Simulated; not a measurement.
Two members of one family (WO2(chelate)2), computed with an electronic-structure code in the gas phase; def2 core potentials for W, no spin–orbit coupling. Names give formal oxidation states. The structures are stationary points that may keep the symmetry of their start.

First: cis-WO2(fmdMe)2 (singlet, charge 0, PBE-D4/def2-SVP geometry).

```xyz
27

W    -0.513   -1.322   -0.180
O     0.404   -2.752   -0.531
O    -2.176   -1.812   -0.089
N     1.222    0.139   -0.897
C     2.485    0.746   -0.598
C     0.495    0.415   -1.945
N    -0.678   -0.255   -1.973
C    -1.665   -0.143   -3.020
H     2.436    1.309    0.362
H     2.816    1.455   -1.392
H     3.276   -0.025   -0.476
H     0.778    1.137   -2.747
H    -1.657   -1.031   -3.690
H    -1.482    0.759   -3.643
H    -2.683   -0.067   -2.586
N     0.155   -1.090    1.790
C     0.866   -1.910    2.743
C    -0.268    0.172    2.024
N    -0.896    0.702    1.011
C    -1.401    2.042    0.975
H     0.209   -2.691    3.185
H     1.274   -1.292    3.571
H     1.711   -2.431    2.249
H    -0.071    0.686    2.995
H    -0.903    2.632    0.173
H    -1.247    2.581    1.939
H    -2.490    2.049    0.748
```

```json
{"level": "PBE-D4/def2-SVP", "HOMO (eV)": "-5.14", "LUMO (eV)": "-2.11", "gap (eV)": "3.03"}
{"level": "r2SCAN-D4/def2-TZVP", "HOMO (eV)": "-5.45", "LUMO (eV)": "-2.13", "gap (eV)": "3.32"}
{"level": "PBE0-D4/def2-SVP", "HOMO (eV)": "-6.34", "LUMO (eV)": "-1.28", "gap (eV)": "5.06"}
{"level": "LC-ωPBE/def2-TZVP", "HOMO (eV)": "-8.97", "LUMO (eV)": "0.91", "gap (eV)": "9.89"}
{"level": "ωB97M-V/def2-TZVP", "HOMO (eV)": "-8.59", "LUMO (eV)": "0.72", "gap (eV)": "9.30"}
```

Metal–donor distances: 2 × O 1.74 Å, 4 × N 2.09 to 2.38 Å.

Second: cis-WO2(acac)2 (singlet, charge 0, PBE-D4/def2-SVP geometry).

```csv
atom,x (Å),y (Å),z (Å)
W1,1.3489,-0.7625,-1.1786
O2,1.3806,-2.3548,-1.8589
O3,2.7806,0.0049,-1.7764
O4,-0.5312,-1.2439,-0.0640
C5,-0.7387,-1.5574,1.1489
C6,-2.1746,-1.7938,1.5498
C7,0.3030,-1.7007,2.1100
C8,1.6561,-1.5290,1.8105
C9,2.7244,-1.7261,2.8484
O10,2.1165,-1.1927,0.6397
H11,-2.2966,-1.9914,2.6300
H12,-2.7843,-0.9139,1.2591
H13,-2.5703,-2.6560,0.9744
H14,0.0346,-1.9774,3.1385
H15,2.3119,-2.0167,3.8315
H16,3.3110,-0.7894,2.9516
H17,3.4341,-2.5039,2.4982
O18,0.0261,-0.0197,-2.5113
C19,-0.7528,1.0195,-2.5988
C20,-1.5573,1.0700,-3.8672
C21,-0.8590,2.0154,-1.6246
C22,-0.0916,2.0238,-0.4238
C23,-0.2428,3.1565,0.5611
O24,0.7462,1.1173,-0.1246
H25,-2.2074,1.9615,-3.9218
H26,-0.8684,1.0584,-4.7368
H27,-2.1765,0.1522,-3.9440
H28,-1.5583,2.8416,-1.8068
H29,-1.0405,3.8696,0.2836
H30,0.7221,3.6996,0.6338
H31,-0.4459,2.7390,1.5684
```

Q: What does the change do? Estimate second minus first.

A: 
```json
{"level": "PBE-D4/def2-SVP", "Δ HOMO (eV)": "-0.80", "Δ LUMO (eV)": "-0.74", "Δ gap (eV)": "0.05"}
{"level": "r2SCAN-D4/def2-TZVP", "Δ HOMO (eV)": "-0.78", "Δ LUMO (eV)": "-0.68", "Δ gap (eV)": "0.11"}
{"level": "PBE0-D4/def2-SVP", "Δ HOMO (eV)": "-0.84", "Δ LUMO (eV)": "-0.79", "Δ gap (eV)": "0.05"}
{"level": "LC-ωPBE/def2-TZVP", "Δ HOMO (eV)": "-0.73", "Δ LUMO (eV)": "-0.89", "Δ gap (eV)": "-0.16"}
{"level": "ωB97M-V/def2-TZVP", "Δ HOMO (eV)": "-0.74", "Δ LUMO (eV)": "-0.77", "Δ gap (eV)": "-0.03"}
```

Metal–donor distances: 6 × O 1.73 to 2.24 Å.

Wall times with 27 to 31 atoms in the input: PBE-D4/def2-SVP single point (2 runs), 8.5 to 9.5 s each; LC-wPBE/def2-TZVP single point (2 runs), 12 to 13 s each; PBE0-D4/def2-SVP single point (2 runs), 11 to 14 s each; PBE0-D4/def2-TZVP single point (2 runs), 12 to 15 s each; r2SCAN-D4/def2-TZVP single point (4 runs), 11 to 15 s each; wB97M-V/def2-TZVP single point (2 runs), 11 to 21 s each; PBE-D4/def2-SVP relaxation (2 runs), 29 s to 1.8 min each. They ran on one NVIDIA H100 GPU, with 2 threads of AMD EPYC 7R13. Launch command: `dft run in.yaml --threads 2 --pin off --events-out ev --progress --plain --max-ram 32768MiB --backend cuda --devices 0, --max-vram 18GiB`. This isn't a like-for-like benchmark. The hosts and some GPUs were shared with other jobs. The program was a development build.
